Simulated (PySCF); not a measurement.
NICS in isomers of C7H5NO2.

NICS = −σ at a ghost point: NICS(0) at the centroid of the ring atoms, NICS(1) 1 Å to either side along the normal of their mean plane, zz for the tensor component along that normal. Level: GIAO PBE0/pcSseg-1 (PySCF, non-relativistic, gas phase) on the GFN2-xTB geometries, one conformer each. Atom numbers follow the mapped SMILES.

Problem. Order these rings by mean NICS(1)zz, lowest (most negative) first (ppm).
A. ring C2–C5–C7–C8–C9 in `[CH3:1][C:2]1([C:3]#[N:4])[C:5](=[O:6])[CH:7]=[CH:8][C:9]1=[O:10]`
B. ring C2–C3–C4–C5–C9–C10 in `[OH:1][c:2]1[cH:3][cH:4][c:5]2[o:6][n:7][cH:8][c:9]2[cH:10]1`
C. ring C3–C4–C5–C7–C9–C10 in `[CH2:1]=[N:2][C:3]1=[CH:4][C:5](=[O:6])[C:7](=[O:8])[CH:9]=[CH:10]1`

Solution. B (-27.6), A (-3.5), C (5.8).

```tsv
SMILES	ring	NICS(0)	NICS(1)	NICS(1)zz	HOMA	rms pucker (Å)	ring atoms with four or more neighbours
Oc1ccc2oncc2c1	6-membered carbocycle; formal bonds all aromatic	-10.8	-11.5	-27.6	0.95	0.00	0
CC1(C#N)C(=O)C=CC1=O	5-membered carbocycle; formal bonds 1 double, 4 single	5.5	-2.7	-3.5	–	0.07	1
C=NC1=CC(=O)C(=O)C=C1	6-membered carbocycle; formal bonds 2 double, 4 single	9.3	1.6	5.8	-0.73	0.01	0
```

NICS(0) gives the same order. The isotropic NICS(1) gives the same order. HOMA uses Krygowski's 1993 parameters; it is left out where a ring has a four-coordinate atom, a triple bond, no multiple bond or a kind of bond without parameters. NICS(1) and NICS(1)zz are means over the two faces.

Cost: 3 timed runs behind this (PBE0/pcSseg-1 NMR shielding; inputs of 15 atoms) needed 30 to 43 s of wall time each, on one thread of AMD EPYC 7B13 (where recorded). Some machines were shared, so the times are rough.
